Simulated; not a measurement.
## Nudged elastic band run: C$_{3}$H$_{12}$NPSi

The input (input.yaml):

```yaml
crystal:
  periodic: [false, false, false]
  atoms:
    - { symbol: C, position_ang: [0.759496, -0.604366, 1.659054] }
    - { symbol: C, position_ang: [0.688651, 0.081017, 0.258106] }
    - { symbol: C, position_ang: [1.773151, -0.510596, -0.696859] }
    - { symbol: Si, position_ang: [-1.040733, -0.067902, -0.539461] }
    - { symbol: "N", position_ang: [-0.858991, 0.550608, -2.229138] }
    - { symbol: P, position_ang: [-2.668269, 0.916484, 0.664833] }
    - { symbol: H, position_ang: [0.02239, -0.169309, 2.361427] }
    - { symbol: H, position_ang: [0.556626, -1.689644, 1.578875] }
    - { symbol: H, position_ang: [1.765918, -0.481613, 2.103978] }
    - { symbol: H, position_ang: [0.917593, 1.158545, 0.401525] }
    - { symbol: H, position_ang: [1.697346, -0.053838, -1.702352] }
    - { symbol: H, position_ang: [1.642908, -1.603745, -0.809172] }
    - { symbol: H, position_ang: [2.790874, -0.327569, -0.300125] }
    - { symbol: H, position_ang: [-1.38228, -1.47964, -0.682693] }
    - { symbol: H, position_ang: [-0.773749, 1.611958, -2.171277] }
    - { symbol: H, position_ang: [-1.80995, 0.443541, -2.699356] }
    - { symbol: H, position_ang: [-1.836158, 2.016789, 1.011477] }
    - { symbol: H, position_ang: [-2.28222, 0.220582, 1.843159] }
magnetization:
  spin_polarized: true
basis:
  gaussian: { orbitals: STO-3G }
hamiltonian:
  xc: pbe
neb:
  order_check: false
  images: 9
  f_tol: 0.2
  max_iterations: 11
  final_atoms:
    - { symbol: C, position_ang: [0.93333025, -0.46147513, 1.74294962] }
    - { symbol: C, position_ang: [0.61734208, -0.11383205, 0.25324951] }
    - { symbol: C, position_ang: [1.69655457, -0.78827931, -0.65613347] }
    - { symbol: Si, position_ang: [-1.20125754, -0.7163423, -0.21968319] }
    - { symbol: "N", position_ang: [-1.12164072, 0.42770103, -1.90978383] }
    - { symbol: P, position_ang: [-2.22084593, 1.1917416, 0.57505816] }
    - { symbol: H, position_ang: [0.23140841, 0.04877879, 2.43079761] }
    - { symbol: H, position_ang: [0.84703714, -1.55104244, 1.92093728] }
    - { symbol: H, position_ang: [1.96119343, -0.15758744, 2.02583738] }
    - { symbol: H, position_ang: [0.74368263, 0.98694302, 0.14447322] }
    - { symbol: H, position_ang: [1.55339083, -0.53918558, -1.72719387] }
    - { symbol: H, position_ang: [1.65281373, -1.89099951, -0.56662094] }
    - { symbol: H, position_ang: [2.72318086, -0.47103125, -0.38143422] }
    - { symbol: H, position_ang: [-0.16605759, 0.68700379, -2.28920263] }
    - { symbol: H, position_ang: [-1.58610511, 1.31989138, -1.5090724] }
    - { symbol: H, position_ang: [-1.69253608, 0.10360128, -2.74130736] }
    - { symbol: H, position_ang: [-1.609524, 1.314298, 1.84533605] }
    - { symbol: H, position_ang: [-3.39936395, 0.62111811, 1.1137941] }
  initial_path:
    images:
      - { positions_ang: [[0.759496, -0.604366, 1.659054], [0.688651, 0.081017, 0.258106], [1.773151, -0.510596, -0.696859], [-1.040733, -0.067902, -0.539461], [-0.858991, 0.550608, -2.229138], [-2.668269, 0.916484, 0.664833], [0.02239, -0.169309, 2.361427], [0.556626, -1.689644, 1.578875], [1.765918, -0.481613, 2.103978], [0.917593, 1.158545, 0.401525], [1.697346, -0.053838, -1.702352], [1.642908, -1.603745, -0.809172], [2.790874, -0.327569, -0.300125], [-1.38228, -1.47964, -0.682693], [-0.773749, 1.611958, -2.171277], [-1.80995, 0.443541, -2.699356], [-1.836158, 2.016789, 1.011477], [-2.28222, 0.220582, 1.843159]] }
      - { positions_ang: [[0.77400478, -0.61377242, 1.66468035], [0.68372407, 0.06135783, 0.25882274], [1.77076316, -0.52612705, -0.68227255], [-1.02735671, -0.09631997, -0.53389243], [-0.91196596, 0.5306696, -2.19880154], [-2.6470095, 0.92170332, 0.65490313], [0.03530296, -0.16597446, 2.36221704], [0.57518399, -1.68629078, 1.59591629], [1.77001927, -0.46701522, 2.10936299], [0.90370106, 1.14044861, 0.39519732], [1.71715127, -0.06851033, -1.67866435], [1.6558699, -1.61563559, -0.79306367], [2.77731162, -0.33733724, -0.27397052], [-1.30944689, -1.34492237, -0.88386368], [-0.83155822, 1.58090037, -2.13503568], [-1.85535815, 0.415721, -2.64728063], [-1.82193668, 2.03399685, 0.98332532], [-2.29579699, 0.24840984, 1.85442086]] }
      - { positions_ang: [[0.78851355, -0.62317884, 1.67030671], [0.67879715, 0.04169865, 0.25953948], [1.76837532, -0.5416581, -0.66768609], [-1.01398042, -0.12473794, -0.52832385], [-0.96494092, 0.5107312, -2.16846508], [-2.62575, 0.92692264, 0.64497326], [0.04821593, -0.16263992, 2.36300707], [0.59374198, -1.68293755, 1.61295758], [1.77412053, -0.45241743, 2.11474798], [0.88980913, 1.12235221, 0.38886963], [1.73695655, -0.08318267, -1.6549767], [1.66883181, -1.62752618, -0.77695534], [2.76374924, -0.34710547, -0.24781603], [-1.23661377, -1.21020473, -1.08503437], [-0.88936744, 1.54984273, -2.09879435], [-1.90076629, 0.38790099, -2.59520527], [-1.80771536, 2.0512047, 0.95517364], [-2.30937399, 0.27623768, 1.86568273]] }
      - { positions_ang: [[0.80302233, -0.63258526, 1.67593306], [0.67387022, 0.02203948, 0.26025622], [1.76598748, -0.55718915, -0.65309964], [-1.00060412, -0.1531559, -0.52275528], [-1.01791588, 0.49079281, -2.13812862], [-2.60449049, 0.93214196, 0.63504339], [0.06112889, -0.15930537, 2.36379711], [0.61229996, -1.67958433, 1.62999887], [1.7782218, -0.43781965, 2.12013297], [0.87591719, 1.10425582, 0.38254195], [1.75676182, -0.097855, -1.63128905], [1.68179371, -1.63941676, -0.76084701], [2.75018686, -0.35687371, -0.22166155], [-1.16378066, -1.0754871, -1.28620505], [-0.94717665, 1.5187851, -2.06255303], [-1.94617444, 0.36008099, -2.5431299], [-1.79349405, 2.06841255, 0.92702195], [-2.32295098, 0.30406552, 1.87694459]] }
      - { positions_ang: [[0.8175311, -0.64199168, 1.68155941], [0.6689433, 0.00238031, 0.26097296], [1.76359965, -0.57272019, -0.63851319], [-0.98722783, -0.18157387, -0.5171867], [-1.07089084, 0.47085441, -2.10779216], [-2.58323099, 0.93736128, 0.62511353], [0.07404186, -0.15597083, 2.36458715], [0.63085795, -1.67623111, 1.64704016], [1.78232307, -0.42322187, 2.12551797], [0.86202525, 1.08615943, 0.37621426], [1.77656709, -0.11252734, -1.6076014], [1.69475561, -1.65130735, -0.74473868], [2.73662449, -0.36664194, -0.19550706], [-1.09094755, -0.94076946, -1.48737574], [-1.00498587, 1.48772747, -2.0263117], [-1.99158258, 0.33226098, -2.49105453], [-1.77927273, 2.08562041, 0.89887027], [-2.33652797, 0.33189336, 1.88820645]] }
      - { positions_ang: [[0.83203988, -0.65139809, 1.68718577], [0.66401637, -0.01727886, 0.26168971], [1.76121181, -0.58825124, -0.62392673], [-0.97385154, -0.20999184, -0.51161813], [-1.1238658, 0.45091601, -2.07745569], [-2.56197149, 0.94258061, 0.61518366], [0.08695482, -0.15263629, 2.36537718], [0.64941594, -1.67287788, 1.66408144], [1.78642433, -0.40862408, 2.13090296], [0.84813332, 1.06806303, 0.36988658], [1.79637237, -0.12719967, -1.58391375], [1.70771751, -1.66319794, -0.72863035], [2.72306211, -0.37641018, -0.16935258], [-1.01811444, -0.80605183, -1.68854642], [-1.06279509, 1.45666983, -1.99007038], [-2.03699073, 0.30444098, -2.43897916], [-1.76505141, 2.10282826, 0.87071859], [-2.35010497, 0.3597212, 1.89946832]] }
      - { positions_ang: [[0.85229795, -0.6134135, 1.69833854], [0.65468151, -0.0365895, 0.26000167], [1.74828036, -0.62825686, -0.63036808], [-1.01933274, -0.31126193, -0.45323114], [-1.12342078, 0.44627301, -2.04392132], [-2.49374638, 0.9924128, 0.60715856], [0.11584554, -0.11235327, 2.37846127], [0.68894018, -1.64851079, 1.71545261], [1.82137815, -0.35841675, 2.10988984], [0.82724318, 1.05183903, 0.32480391], [1.74777606, -0.20959685, -1.61256978], [1.69673676, -1.70875825, -0.69622847], [2.72308586, -0.39533439, -0.21176891], [-0.84770307, -0.50744071, -1.80867766], [-1.16745709, 1.42931414, -1.89387078], [-1.9680998, 0.26427304, -2.4994448], [-1.73394593, 1.94512221, 1.06564208], [-2.55995676, 0.41200058, 1.74233347]] }
      - { positions_ang: [[0.87255603, -0.57542891, 1.70949131], [0.64534665, -0.05590014, 0.25831363], [1.73534891, -0.66826247, -0.63680943], [-1.06481394, -0.41253202, -0.39484415], [-1.12297577, 0.44163002, -2.01038695], [-2.42552127, 1.042245, 0.59913346], [0.14473626, -0.07207026, 2.39154535], [0.72846442, -1.6241437, 1.76682378], [1.85633197, -0.30820942, 2.08887673], [0.80635304, 1.03561503, 0.27972123], [1.69917975, -0.29199404, -1.6412258], [1.685756, -1.75431857, -0.66382659], [2.72310961, -0.41425861, -0.25418523], [-0.6772917, -0.20882958, -1.92880891], [-1.2721191, 1.40195845, -1.79767119], [-1.89920887, 0.2241051, -2.55991044], [-1.70284045, 1.78741615, 1.26056557], [-2.76980856, 0.46427996, 1.58519863]] }
      - { positions_ang: [[0.8928141, -0.53744432, 1.72064408], [0.63601179, -0.07521078, 0.25662559], [1.72241747, -0.70826808, -0.64325078], [-1.11029514, -0.51380212, -0.33645716], [-1.12253075, 0.43698702, -1.97685258], [-2.35729616, 1.0920772, 0.59110836], [0.17362698, -0.03178724, 2.40462944], [0.76798866, -1.59977662, 1.81819495], [1.89128579, -0.2580021, 2.06786361], [0.7854629, 1.01939103, 0.23463856], [1.65058344, -0.37439122, -1.66988182], [1.67477524, -1.79987888, -0.63142471], [2.72313336, -0.43318282, -0.29660156], [-0.50688033, 0.08978154, -2.04894015], [-1.3767811, 1.37460276, -1.70147159], [-1.83031794, 0.18393716, -2.62037608], [-1.67173497, 1.6297101, 1.45548906], [-2.97966036, 0.51655934, 1.42806378]] }
      - { positions_ang: [[0.91307218, -0.49945972, 1.73179685], [0.62667693, -0.09452141, 0.25493755], [1.70948602, -0.74827369, -0.64969213], [-1.15577634, -0.61507221, -0.27807018], [-1.12208573, 0.43234402, -1.94331821], [-2.28907104, 1.1419094, 0.58308326], [0.20251769, 0.00849577, 2.41771352], [0.8075129, -1.57540953, 1.86956611], [1.92623961, -0.20779477, 2.0468505], [0.76457277, 1.00316703, 0.18955589], [1.60198714, -0.4567884, -1.69853784], [1.66379449, -1.84543919, -0.59902283], [2.72315711, -0.45210703, -0.33901789], [-0.33646896, 0.38839267, -2.16907139], [-1.4814431, 1.34724707, -1.605272], [-1.76142701, 0.14376922, -2.68084172], [-1.64062948, 1.47200405, 1.65041256], [-3.18951215, 0.56883872, 1.27092894]] }
      - { positions_ang: [[0.93333025, -0.46147513, 1.74294962], [0.61734208, -0.11383205, 0.25324951], [1.69655457, -0.78827931, -0.65613347], [-1.20125754, -0.7163423, -0.21968319], [-1.12164072, 0.42770103, -1.90978383], [-2.22084593, 1.1917416, 0.57505816], [0.23140841, 0.04877879, 2.43079761], [0.84703714, -1.55104244, 1.92093728], [1.96119343, -0.15758744, 2.02583738], [0.74368263, 0.98694302, 0.14447322], [1.55339083, -0.53918558, -1.72719387], [1.65281373, -1.89099951, -0.56662094], [2.72318086, -0.47103125, -0.38143422], [-0.16605759, 0.68700379, -2.28920263], [-1.58610511, 1.31989138, -1.5090724], [-1.69253608, 0.10360128, -2.74130736], [-1.609524, 1.314298, 1.84533605], [-3.39936395, 0.62111811, 1.1137941]] }
```

Launched with:

```bash
$ dft run input.yaml --threads 1 --pin off --max-ram 2048MiB --backend cpu --events-out ev --progress --plain --runs-dir out
```

Output, in part (warnings, iteration lines):

```
NEB end point (image 0): max|allowed force component| = 1.772e-2 eV/Å (the criterion of neb.relax_end_points is 4.000e-2)
NEB end point (image 10): max|allowed force component| = 5.129e-3 eV/Å (the criterion of neb.relax_end_points is 4.000e-2)
NEB iter   1: max|band force component| = 4.153e1 eV/Å  barrier→ = 10.8830 eV  barrier← = 9.0074 eV  Δτ_max = 0.2000 Å  (276 SCF iters)
NEB iter   2: max|band force component| = 3.508e0 eV/Å  barrier→ = 4.3808 eV  barrier← = 2.5052 eV  Δτ_max = 0.2000 Å  (239 SCF iters)
NEB iter   3: max|band force component| = 1.944e0 eV/Å  barrier→ = 3.6790 eV  barrier← = 1.8034 eV  Δτ_max = 0.2000 Å  (232 SCF iters)
NEB iter   4: max|band force component| = 1.717e0 eV/Å  barrier→ = 3.2723 eV  barrier← = 1.3967 eV  Δτ_max = 0.2000 Å  (235 SCF iters)
NEB iter   5: max|band force component| = 1.900e0 eV/Å  barrier→ = 3.1664 eV  barrier← = 1.2908 eV  Δτ_max = 0.1012 Å  (232 SCF iters)
NEB iter   6: max|band force component| = 1.065e0 eV/Å  barrier→ = 3.2779 eV  barrier← = 1.4023 eV  Δτ_max = 0.1006 Å  (230 SCF iters)
NEB iter   7: max|band force component| = 6.052e-1 eV/Å  barrier→ = 3.3220 eV  barrier← = 1.4464 eV  Δτ_max = 0.1003 Å  (231 SCF iters)
NEB iter   8: max|band force component| = 5.758e-1 eV/Å  barrier→ = 3.2486 eV  barrier← = 1.3730 eV  Δτ_max = 0.1003 Å  (227 SCF iters)
NEB iter   9: max|band force component| = 9.186e-1 eV/Å  barrier→ = 3.1880 eV  barrier← = 1.3124 eV  Δτ_max = 0.0505 Å  (231 SCF iters)
NEB iter  10: max|band force component| = 7.371e-1 eV/Å  barrier→ = 3.1058 eV  barrier← = 1.2302 eV  Δτ_max = 0.0504 Å  (224 SCF iters)
NEB iter  11: max|band force component| = 8.725e-1 eV/Å  barrier→ = 3.0274 eV  barrier← = 1.1518 eV  CI = image 5  Δτ_max = 0.0998 Å  (229 SCF iters)
Error: NEB band did not converge after 11 iterations: max|band force component| = 8.72e-1 eV/Å (threshold 2.0e-1); raise `neb.max_iterations` in a new run, which can start from the last band evaluated (`neb.initial_path`, with `crystal.atoms` and `neb.final_atoms` set to its first and last images), …
```

It did not converge within its limit. The band didn't meet its force threshold, so its energies are provisional: the largest band force was still 0.87 eV/Å, and over the last iterations the top moved between 3.03 and 3.19 eV. The orbitals stay closed-shell, which can raise the energy where a bond breaks towards radicals; this wasn't checked here. Limits of this set-up: minimal basis.

Final band (atoms are numbered from 1 in the order of the input):

| image | path coordinate (Å) | energy (eV) | Si4–H14 (Å) | N5–H14 (Å) |
| --- | --- | --- | --- | --- |
| 0 | 0.00 | 0.00 | 1.46 | 2.61 |
| 1 | 0.70 | 0.00 | 1.46 | 2.60 |
| 2 | 1.40 | 0.01 | 1.46 | 2.59 |
| 3 | 2.09 | 0.43 | 1.46 | 2.30 |
| 4 | 2.79 | 2.30 | 1.48 | 1.79 |
| 5 | 3.49 | 3.03 | 1.76 | 1.16 |
| 6 | 4.24 | 2.12 | 2.41 | 1.06 |
| 7 | 4.99 | 1.94 | 2.66 | 1.06 |
| 8 | 5.73 | 1.92 | 2.66 | 1.06 |
| 9 | 6.49 | 1.90 | 2.66 | 1.06 |
| 10 | 7.24 | 1.88 | 2.71 | 1.06 |

The run took 10 min on 1 thread of Arm Neoverse V2 (shared host), peak memory 0.14 GiB.
